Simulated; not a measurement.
# Nudged elastic band run: BH7N2O

The input (input.yaml):

```yaml
crystal:
  periodic: [false, false, false]
  atoms:
    - { symbol: B, position_ang: [0.152618, -0.437944, -0.090294] }
    - { symbol: "N", position_ang: [0.052782, -0.27971, 1.328332] }
    - { symbol: H, position_ang: [-0.828225, -0.234883, 1.821846] }
    - { symbol: H, position_ang: [0.835597, 0.000483, 1.903675] }
    - { symbol: "N", position_ang: [1.401751, -0.3308, -0.76362] }
    - { symbol: H, position_ang: [2.285448, -0.366218, -0.275102] }
    - { symbol: H, position_ang: [1.470813, -0.622577, -1.729757] }
    - { symbol: O, position_ang: [-0.960656, -0.692264, -0.882069] }
    - { symbol: H, position_ang: [-1.774391, -0.705805, -0.365305] }
    - { symbol: H, position_ang: [-0.570888, 3.044906, 1.902993] }
    - { symbol: H, position_ang: [-0.411649, 2.33361, 1.683199] }
basis:
  gaussian: { orbitals: cc-pVDZ }
hamiltonian:
  xc: r2scan
neb:
  order_check: false
  images: 7
  f_tol: 0.03
  max_iterations: 60
  final_atoms:
    - { symbol: B, position_ang: [0.00866834, 0.45848717, -0.64471994] }
    - { symbol: "N", position_ang: [0.09683764, 0.35788911, 2.47047542] }
    - { symbol: H, position_ang: [-0.72078301, 0.07263424, 1.92114724] }
    - { symbol: H, position_ang: [-0.07410356, -0.01843985, 3.40790298] }
    - { symbol: "N", position_ang: [1.18180131, -0.07450382, -1.2067633] }
    - { symbol: H, position_ang: [1.35371471, -1.06529376, -1.33319855] }
    - { symbol: H, position_ang: [2.01061301, 0.49105836, -1.33295399] }
    - { symbol: O, position_ang: [-1.11524287, -0.29216911, -0.35587948] }
    - { symbol: H, position_ang: [-0.98238799, -1.23379588, -0.53524393] }
    - { symbol: H, position_ang: [-0.07578789, 1.64419135, -0.43789834] }
    - { symbol: H, position_ang: [-0.03012969, 1.36874019, 2.58102989] }
  initial_path:
    images:
      - { positions_ang: [[0.152618, -0.437944, -0.090294], [0.052782, -0.27971, 1.328332], [-0.828225, -0.234883, 1.821846], [0.835597, 0.000483, 1.903675], [1.401751, -0.3308, -0.76362], [2.285448, -0.366218, -0.275102], [1.470813, -0.622577, -1.729757], [-0.960656, -0.692264, -0.882069], [-1.774391, -0.705805, -0.365305], [-0.570888, 3.044906, 1.902993], [-0.411649, 2.33361, 1.683199]] }
      - { positions_ang: [[0.11577246, -0.33572311, -0.06516352], [0.03031988, -0.17875562, 1.47214189], [-0.85426627, -0.196763, 1.97441882], [0.83536197, 0.10437967, 2.03557932], [1.39231485, -0.27905863, -0.75508279], [2.16711974, -0.54216507, -0.43022662], [1.56439514, -0.27755198, -1.56461764], [-1.02035557, -0.5333261, -0.8420382], [-1.76465751, -0.74713837, -0.38867544], [-0.46695679, 2.63618655, 1.51766381], [-0.34584791, 2.05871365, 1.57989837]] }
      - { positions_ang: [[0.07892692, -0.23350222, -0.04003304], [0.00785776, -0.07780123, 1.61595177], [-0.88030754, -0.158643, 2.12699163], [0.83512695, 0.20827634, 2.16748363], [1.3828787, -0.22731725, -0.74654558], [2.04879149, -0.71811214, -0.58535124], [1.65797727, 0.06747304, -1.39947828], [-1.08005514, -0.3743882, -0.80200739], [-1.75492401, -0.78847173, -0.41204588], [-0.36302558, 2.2274671, 1.13233463], [-0.28004681, 1.7838173, 1.47659774]] }
      - { positions_ang: [[0.04208137, -0.13128133, -0.01490256], [-0.01460436, 0.02315315, 1.75976166], [-0.90634881, -0.120523, 2.27956445], [0.83489192, 0.312173, 2.29938795], [1.37344255, -0.17557588, -0.73800836], [1.93046323, -0.89405921, -0.74047586], [1.75155941, 0.41249806, -1.23433892], [-1.13975471, -0.21545031, -0.76197659], [-1.74519052, -0.8298051, -0.43541632], [-0.25909437, 1.81874765, 0.74700544], [-0.21424572, 1.50892096, 1.37329711]] }
      - { positions_ang: [[0.00523583, -0.02906044, 0.01022792], [-0.03706648, 0.12410753, 1.90357154], [-0.93239009, -0.082403, 2.43213727], [0.8346569, 0.41606967, 2.43129227], [1.3640064, -0.1238345, -0.72947115], [1.81213498, -1.07000628, -0.89560048], [1.84514154, 0.75752308, -1.06919956], [-1.19945428, -0.05651241, -0.72194578], [-1.73545702, -0.87113847, -0.45878675], [-0.15516316, 1.4100282, 0.36167625], [-0.14844462, 1.23402461, 1.26999649]] }
      - { positions_ang: [[0.00609396, 0.09282646, -0.15350905], [-0.00359045, 0.18255293, 2.04529751], [-0.87948832, -0.04364369, 2.30438976], [0.60746678, 0.30744229, 2.67544494], [1.31845513, -0.11150183, -0.84879419], [1.69752991, -1.06882815, -1.005], [1.88650941, 0.6909069, -1.13513817], [-1.17840143, -0.11542658, -0.63042921], [-1.54718976, -0.96180282, -0.47790105], [-0.13531934, 1.46856899, 0.16178261], [-0.11886589, 1.26770351, 1.59775484]] }
      - { positions_ang: [[0.00695209, 0.21471336, -0.31724601], [0.02988558, 0.24099832, 2.18702348], [-0.82658655, -0.00488438, 2.17664225], [0.38027667, 0.19881491, 2.91959762], [1.27290386, -0.09916916, -0.96811722], [1.58292484, -1.06765002, -1.11439951], [1.92787728, 0.62429072, -1.20107678], [-1.15734858, -0.17434076, -0.53891263], [-1.3589225, -1.05246717, -0.49701534], [-0.11547552, 1.52710978, -0.03811104], [-0.08928716, 1.3013824, 1.92551319]] }
      - { positions_ang: [[0.00781021, 0.33660027, -0.48098298], [0.06336161, 0.29944372, 2.32874945], [-0.77368478, 0.03387493, 2.04889475], [0.15308655, 0.09018753, 3.1637503], [1.22735258, -0.08683649, -1.08744026], [1.46831978, -1.06647189, -1.22379903], [1.96924515, 0.55767454, -1.26701538], [-1.13629573, -0.23325494, -0.44739605], [-1.17065525, -1.14313152, -0.51612964], [-0.09563171, 1.58565057, -0.23800469], [-0.05970843, 1.3350613, 2.25327154]] }
      - { positions_ang: [[0.00866834, 0.45848717, -0.64471994], [0.09683764, 0.35788911, 2.47047542], [-0.72078301, 0.07263424, 1.92114724], [-0.07410356, -0.01843985, 3.40790298], [1.18180131, -0.07450382, -1.2067633], [1.35371471, -1.06529376, -1.33319855], [2.01061301, 0.49105836, -1.33295399], [-1.11524287, -0.29216911, -0.35587948], [-0.98238799, -1.23379588, -0.53524393], [-0.07578789, 1.64419135, -0.43789834], [-0.03012969, 1.36874019, 2.58102989]] }
```

Launched with:

```bash
$ dft run input.yaml --threads 2 --pin off --max-ram 3072MiB --backend cpu --events-out ev --progress --plain --runs-dir out
```

Output, in part (warnings, iteration lines):

```
NEB end point (image 0): max|allowed force component| = 9.512e-3 eV/Å (the criterion of neb.relax_end_points is 1.000e-2)
NEB end point (image 8): max|allowed force component| = 2.431e-2 eV/Å (the criterion of neb.relax_end_points is 1.000e-2)
NEB iter   1: max|band force component| = 2.324e1 eV/Å  barrier→ = 6.7827 eV  barrier← = 6.2576 eV  Δτ_max = 0.2000 Å  (244 SCF iters)
NEB iter   2: max|band force component| = 2.878e0 eV/Å  barrier→ = 3.0435 eV  barrier← = 2.5184 eV  Δτ_max = 0.2000 Å  (244 SCF iters)
NEB iter   3: max|band force component| = 1.736e0 eV/Å  barrier→ = 2.4811 eV  barrier← = 1.9560 eV  Δτ_max = 0.1979 Å  (225 SCF iters)
NEB iter   4: max|band force component| = 9.694e-1 eV/Å  barrier→ = 2.2784 eV  barrier← = 1.7533 eV  Δτ_max = 0.2000 Å  (203 SCF iters)
NEB iter   5: max|band force component| = 9.670e-1 eV/Å  barrier→ = 2.0779 eV  barrier← = 1.5528 eV  Δτ_max = 0.1001 Å  (217 SCF iters)
NEB iter   6: max|band force component| = 1.240e0 eV/Å  barrier→ = 1.9489 eV  barrier← = 1.4238 eV  Δτ_max = 0.0503 Å  (201 SCF iters)
NEB iter   7: max|band force component| = 1.065e0 eV/Å  barrier→ = 1.7763 eV  barrier← = 1.2512 eV  Δτ_max = 0.0507 Å  (203 SCF iters)
NEB iter   8: max|band force component| = 8.457e-1 eV/Å  barrier→ = 1.6713 eV  barrier← = 1.1462 eV  Δτ_max = 0.1008 Å  (207 SCF iters)
NEB iter   9: max|band force component| = 1.194e0 eV/Å  barrier→ = 1.4877 eV  barrier← = 0.9625 eV  Δτ_max = 0.0507 Å  (202 SCF iters)
NEB iter  10: max|band force component| = 1.066e0 eV/Å  barrier→ = 1.3958 eV  barrier← = 0.8707 eV  Δτ_max = 0.0993 Å  (205 SCF iters)
NEB iter  11: max|band force component| = 1.050e0 eV/Å  barrier→ = 1.1928 eV  barrier← = 0.6677 eV  Δτ_max = 0.1986 Å  (202 SCF iters)
NEB iter  12: max|band force component| = 7.571e-1 eV/Å  barrier→ = 1.2721 eV  barrier← = 0.7470 eV  Δτ_max = 0.2000 Å  (211 SCF iters)
NEB iter  13: max|band force component| = 6.733e-1 eV/Å  barrier→ = 1.1787 eV  barrier← = 0.6536 eV  Δτ_max = 0.1001 Å  (213 SCF iters)
NEB iter  14: max|band force component| = 1.134e0 eV/Å  barrier→ = 1.1216 eV  barrier← = 0.5965 eV  CI = image 3  Δτ_max = 0.1982 Å  (199 SCF iters)
NEB iter  15: max|band force component| = 2.223e0 eV/Å  barrier→ = 1.3681 eV  barrier← = 0.8430 eV  CI = image 3  Δτ_max = 0.1981 Å  (215 SCF iters)
NEB iter  16: max|band force component| = 2.057e0 eV/Å  barrier→ = 1.9238 eV  barrier← = 1.3987 eV  CI = image 3  Δτ_max = 0.1964 Å  (221 SCF iters)
NEB iter  17: max|band force component| = 2.065e0 eV/Å  barrier→ = 1.8698 eV  barrier← = 1.3447 eV  CI = image 3  Δτ_max = 0.1995 Å  (199 SCF iters)
NEB iter  18: max|band force component| = 2.126e0 eV/Å  barrier→ = 1.8414 eV  barrier← = 1.3163 eV  CI = image 3  Δτ_max = 0.1973 Å  (203 SCF iters)
NEB iter  19: max|band force component| = 2.476e0 eV/Å  barrier→ = 1.7884 eV  barrier← = 1.2633 eV  CI = image 3  Δτ_max = 0.1979 Å  (199 SCF iters)
NEB iter  20: max|band force component| = 2.599e0 eV/Å  barrier→ = 1.8233 eV  barrier← = 1.2982 eV  CI = image 3  Δτ_max = 0.2000 Å  (216 SCF iters)
NEB iter  21: max|band force component| = 1.475e0 eV/Å  barrier→ = 2.2912 eV  barrier← = 1.7661 eV  CI = image 3  Δτ_max = 0.2000 Å  (214 SCF iters)
NEB iter  22: max|band force component| = 1.176e0 eV/Å  barrier→ = 2.2794 eV  barrier← = 1.7543 eV  CI = image 3  Δτ_max = 0.1979 Å  (206 SCF iters)
NEB iter  23: max|band force component| = 8.578e-1 eV/Å  barrier→ = 2.1556 eV  barrier← = 1.6305 eV  CI = image 3  Δτ_max = 0.2000 Å  (209 SCF iters)
NEB iter  24: max|band force component| = 5.950e-1 eV/Å  barrier→ = 2.1036 eV  barrier← = 1.5785 eV  CI = image 3  Δτ_max = 0.2000 Å  (199 SCF iters)
NEB iter  25: max|band force component| = 4.111e-1 eV/Å  barrier→ = 2.0825 eV  barrier← = 1.5574 eV  CI = image 3  Δτ_max = 0.2000 Å  (205 SCF iters)
NEB iter  26: max|band force component| = 5.032e-1 eV/Å  barrier→ = 2.0679 eV  barrier← = 1.5428 eV  CI = image 3  Δτ_max = 0.1009 Å  (214 SCF iters)
NEB iter  27: max|band force component| = 5.479e-1 eV/Å  barrier→ = 2.0614 eV  barrier← = 1.5363 eV  CI = image 3  Δτ_max = 0.0509 Å  (201 SCF iters)
NEB iter  28: max|band force component| = 5.598e-1 eV/Å  barrier→ = 2.0574 eV  barrier← = 1.5323 eV  CI = image 3  Δτ_max = 0.0507 Å  (203 SCF iters)
NEB iter  29: max|band force component| = 5.877e-1 eV/Å  barrier→ = 2.0555 eV  barrier← = 1.5304 eV  CI = image 3  Δτ_max = 0.1015 Å  (204 SCF iters)
NEB iter  30: max|band force component| = 6.254e-1 eV/Å  barrier→ = 2.0549 eV  barrier← = 1.5298 eV  CI = image 3  Δτ_max = 0.0995 Å  (204 SCF iters)
NEB iter  31: max|band force component| = 5.066e-1 eV/Å  barrier→ = 2.0546 eV  barrier← = 1.5295 eV  CI = image 3  Δτ_max = 0.2000 Å  (203 SCF iters)
NEB iter  32: max|band force component| = 7.587e-1 eV/Å  barrier→ = 2.0544 eV  barrier← = 1.5293 eV  CI = image 3  Δτ_max = 0.1010 Å  (216 SCF iters)
NEB iter  33: max|band force component| = 3.729e-1 eV/Å  barrier→ = 2.0543 eV  barrier← = 1.5292 eV  CI = image 3  Δτ_max = 0.1988 Å  (204 SCF iters)
NEB iter  34: max|band force component| = 8.374e-1 eV/Å  barrier→ = 2.0542 eV  barrier← = 1.5291 eV  CI = image 3  Δτ_max = 0.1008 Å  (202 SCF iters)
NEB iter  35: max|band force component| = 6.999e-1 eV/Å  barrier→ = 2.0542 eV  barrier← = 1.5291 eV  CI = image 3  Δτ_max = 0.1003 Å  (197 SCF iters)
NEB iter  36: max|band force component| = 1.353e-1 eV/Å  barrier→ = 2.0542 eV  barrier← = 1.5291 eV  CI = image 3  Δτ_max = 0.2000 Å  (196 SCF iters)
NEB iter  37: max|band force component| = 3.029e-1 eV/Å  barrier→ = 2.0542 eV  barrier← = 1.5291 eV  CI = image 3  Δτ_max = 0.1013 Å  (193 SCF iters)
NEB iter  38: max|band force component| = 1.002e-1 eV/Å  barrier→ = 2.0542 eV  barrier← = 1.5291 eV  CI = image 3  Δτ_max = 0.1978 Å  (195 SCF iters)
NEB iter  39: max|band force component| = 3.281e-1 eV/Å  barrier→ = 2.0542 eV  barrier← = 1.5291 eV  CI = image 3  Δτ_max = 0.1000 Å  (196 SCF iters)
NEB iter  40: max|band force component| = 9.875e-2 eV/Å  barrier→ = 2.0542 eV  barrier← = 1.5291 eV  CI = image 3  Δτ_max = 0.1351 Å  (189 SCF iters)
NEB iter  41: max|band force component| = 1.106e-1 eV/Å  barrier→ = 2.0542 eV  barrier← = 1.5291 eV  CI = image 3  Δτ_max = 0.0675 Å  (190 SCF iters)
NEB iter  42: max|band force component| = 1.981e-1 eV/Å  barrier→ = 2.0542 eV  barrier← = 1.5291 eV  CI = image 3  Δτ_max = 0.0339 Å  (192 SCF iters)
NEB iter  43: max|band force component| = 1.464e-1 eV/Å  barrier→ = 2.0542 eV  barrier← = 1.5291 eV  CI = image 3  Δτ_max = 0.0337 Å  (192 SCF iters)
NEB iter  44: max|band force component| = 4.077e-2 eV/Å  barrier→ = 2.0542 eV  barrier← = 1.5291 eV  CI = image 3  Δτ_max = 0.0679 Å  (191 SCF iters)
NEB iter  45: max|band force component| = 1.443e-1 eV/Å  barrier→ = 2.0542 eV  barrier← = 1.5291 eV  CI = image 3  Δτ_max = 0.0338 Å  (196 SCF iters)
NEB iter  46: max|band force component| = 1.783e-1 eV/Å  barrier→ = 2.0542 eV  barrier← = 1.5291 eV  CI = image 3  Δτ_max = 0.0337 Å  (193 SCF iters)
NEB iter  47: max|band force component| = 2.174e-1 eV/Å  barrier→ = 2.0542 eV  barrier← = 1.5291 eV  CI = image 3  Δτ_max = 0.0675 Å  (189 SCF iters)
NEB iter  48: max|band force component| = 2.403e-1 eV/Å  barrier→ = 2.0542 eV  barrier← = 1.5291 eV  CI = image 3  Δτ_max = 0.1338 Å  (185 SCF iters)
NEB iter  49: max|band force component| = 2.836e-1 eV/Å  barrier→ = 2.0542 eV  barrier← = 1.5291 eV  CI = image 3  Δτ_max = 0.0669 Å  (187 SCF iters)
NEB iter  50: max|band force component| = 3.224e-1 eV/Å  barrier→ = 2.0542 eV  barrier← = 1.5291 eV  CI = image 3  Δτ_max = 0.0335 Å  (170 SCF iters)
NEB iter  51: max|band force component| = 2.840e-1 eV/Å  barrier→ = 2.0542 eV  barrier← = 1.5291 eV  CI = image 3  Δτ_max = 0.0668 Å  (184 SCF iters)
NEB iter  52: max|band force component| = 3.209e-1 eV/Å  barrier→ = 2.0542 eV  barrier← = 1.5291 eV  CI = image 3  Δτ_max = 0.1338 Å  (172 SCF iters)
NEB iter  53: max|band force component| = 1.318e-1 eV/Å  barrier→ = 2.0542 eV  barrier← = 1.5291 eV  CI = image 3  Δτ_max = 0.1995 Å  (172 SCF iters)
NEB iter  54: max|band force component| = 1.118e-1 eV/Å  barrier→ = 2.0542 eV  barrier← = 1.5291 eV  CI = image 3  Δτ_max = 0.1793 Å  (175 SCF iters)
NEB iter  55: max|band force component| = 1.800e-1 eV/Å  barrier→ = 2.0542 eV  barrier← = 1.5291 eV  CI = image 3  Δτ_max = 0.0875 Å  (164 SCF iters)
NEB iter  56: max|band force component| = 1.789e-1 eV/Å  barrier→ = 2.0542 eV  barrier← = 1.5291 eV  CI = image 3  Δτ_max = 0.0870 Å  (163 SCF iters)
NEB iter  57: max|band force component| = 8.378e-2 eV/Å  barrier→ = 2.0542 eV  barrier← = 1.5291 eV  CI = image 3  Δτ_max = 0.1324 Å  (159 SCF iters)
NEB iter  58: max|band force component| = 1.021e-1 eV/Å  barrier→ = 2.0542 eV  barrier← = 1.5291 eV  CI = image 3  Δτ_max = 0.0682 Å  (157 SCF iters)
NEB iter  59: max|band force component| = 9.729e-2 eV/Å  barrier→ = 2.0542 eV  barrier← = 1.5291 eV  CI = image 3  Δτ_max = 0.0687 Å  (147 SCF iters)
NEB iter  60: max|band force component| = 4.713e-2 eV/Å  barrier→ = 2.0542 eV  barrier← = 1.5291 eV  CI = image 3  Δτ_max = 0.0775 Å  (143 SCF iters)
Error: NEB band did not converge after 60 iterations: max|band force component| = 4.71e-2 eV/Å (threshold 3.0e-2); raise `neb.max_iterations` in a new run, which can start from the last band evaluated (`neb.initial_path`, with `crystal.atoms` and `neb.final_atoms` set to its first and last images), …
```

The run ended unconverged. The band didn't meet its force threshold, so its energies are provisional: the largest band force was still 0.05 eV/Å, and over the last iterations the top stayed at 2.05 eV. Neighbouring images lie up to 4.3 Å apart, so the band is torn or far too coarse. Inner images lie below an end point, which means an intermediate or an end that isn't the lowest structure nearby. The orbitals stay closed-shell, which can raise the energy where a bond breaks towards radicals; this wasn't checked here.

Final band (atoms are numbered from 1 in the order of the input):

```
image  path coordinate (Å)  energy (eV)  B1–N2 (Å)  H10–H11 (Å)  B1–H10 (Å)
    0                 0.00         0.00       1.43         0.76        4.08
    1                 4.33         0.06       1.44         0.76        5.25
    2                 8.66         0.01       1.44         0.76        4.89
    3                12.99         2.05       1.60         1.08        1.53
    4                15.10         0.60       1.79         2.56        1.23
    5                17.22         0.45       2.97         4.22        1.21
    6                19.33         0.47       3.19         4.29        1.21
    7                21.45         0.54       3.08         4.06        1.21
    8                23.56         0.53       3.12         3.03        1.21
```

Time of the run: 12 min on 2 threads of Arm Neoverse V2 (shared host), peak memory 0.15 GiB.
